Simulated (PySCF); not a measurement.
Screening by computed properties: pick the candidate that meets the target.

Each SMILES stands for a single optimised conformer of the isolated species, non-relativistic unless stated; the electronic structure was computed with PySCF and density fitting.

The conformers computed, where there is a choice (atom-mapped SMILES and torsion angles):
- `[CH:1]#[C:2][SiH2:3][CH2:4][c:5]1[n:6][cH:7][o:8][c:9]1[CH3:10]`: C2–Si3–C4–C5 69°, Si3–C4–C5–N6 87°
- `[O:1]=[CH:2][NH:3][SiH2:4][c:5]1[cH:6][cH:7][cH:8][cH:9][cH:10]1`: O1–C2–N3–Si4 0°, C2–N3–Si4–C5 178°, N3–Si4–C5–C6 120°
- `[N:1]#[C:2][CH2:3][Si@@H:4]([NH:5][SiH3:6])[C:7]1([F:8])[CH2:9][CH2:10]1`: C2–C3–Si4–N5 52°, C3–Si4–N5–Si6 147°, C3–Si4–C7–F8 -52°
- `[CH:1]#[C:2][C@H:3]([CH:4]=[CH2:5])[Si+:6]([CH3:7])[CH2:8][CH3:9]`: C2–C3–C4–C5 138°, C2–C3–Si6–C7 46°, C3–Si6–C8–C9 -124°
- `[CH3:1][S:2](=[O:3])(=[O:4])[c:5]1[cH:6][cH:7][cH:8][cH:9][n:10]1`: C1–S2–C5–C6 175°
- `[CH3:1]/[C:2]([CH:3]=[O:4])=[CH:5]/[CH:6]=[CH:7]/[SiH2:8][C:9]#[N:10]`: C1–C2–C3–O4 -176°, C2–C5–C6–C7 -178°, C6–C7–Si8–C9 147°

Problem. Wanted: HOMO energy below -7.6 eV (PBE0/pcSseg-1) and HOMO–LUMO gap above 6.5 eV (PBE0/pcSseg-1), at GFN2-xTB geometries. Which candidate meets both?
A. `C=C[C@@H](C#C)[Si+](C)CC`
B. `O=CN[SiH2]c1ccccc1`
C. `c1nc(C[SiH2]C#C)c(o1)C`
D. `N#CC[Si@@H](N[SiH3])C1(F)CC1`

Solution. D. Computed values:
```
                     species  HOMO energy  HOMO–LUMO gap
    C=C[C@@H](C#C)[Si+](C)CC    -11.44 eV        3.95 eV
N#CC[Si@@H](N[SiH3])C1(F)CC1     -7.67 eV        7.80 eV
          O=CN[SiH2]c1ccccc1     -7.52 eV        6.67 eV
      c1nc(C[SiH2]C#C)c(o1)C     -6.50 eV        6.36 eV
```

Problem. Wanted: smallest rotational constant between 0.6 GHz and 0.7 GHz (GFN2-xTB) and dipole moment below 4.4 D (PBE0/pcSseg-1), at GFN2-xTB geometries. Which candidate meets both?
A. `O=CN[SiH2]c1ccccc1`
B. `C/C(C=O)=C/C=C/[SiH2]C#N`
C. `C#C[SiH2]CC1=C(C)OC=N1`
D. `CS(=O)(=O)c1ccccn1`

Solution. C. Computed values:
```
                 species  smallest rotational constant  dipole moment
C/C(C=O)=C/C=C/[SiH2]C#N                     0.354 GHz         4.74 D
      O=CN[SiH2]c1ccccc1                     0.503 GHz         4.11 D
  C#C[SiH2]CC1=C(C)OC=N1                     0.666 GHz         2.00 D
      CS(=O)(=O)c1ccccn1                     0.734 GHz         4.92 D
```

Timing: 6 timed runs behind this (PBE0/pcSseg-1 NMR shielding; inputs of 17 to 22 atoms) took 38 s to 2 min of wall time each (median 54 s), on one thread of Arm Neoverse N1 or Arm Neoverse V1 (where recorded). Some hosts were shared with other jobs.
